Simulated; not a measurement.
The gradient vanishes at this geometry of PH4.

```xyz
5

P      0.0000     0.0000     0.0000
H      1.4029     0.0000    -0.4360
H      0.0000     1.4029     0.4360
H     -1.4029     0.0000    -0.4360
H      0.0000    -1.4029     0.4360
```
Charge 0, spin multiplicity 2.

Task: A frequency calculation with B3LYP (VWN5)/6-31G, unrestricted as run follows. What does it show?

Result: First-order saddle, 1097i cm⁻¹. Modes (cm⁻¹): 1097i, 975, 1037, 1037, 1393, 1757 (the lowest ones). The lowest imaginary mode moves mainly H2, H3, H4, H5. Stepping along it and relaxing lowers the energy by 16.9 kcal/mol: the bonds are kept, in a shape that is four-coordinate with largest angles of 172° and 98° (that point against this one: H–P 1.44/1.61 against 1.47 Å; sorted bond angles differing by up to 48°), and the point group is then C2v (minimum). At the final point <S²> = 0.76.
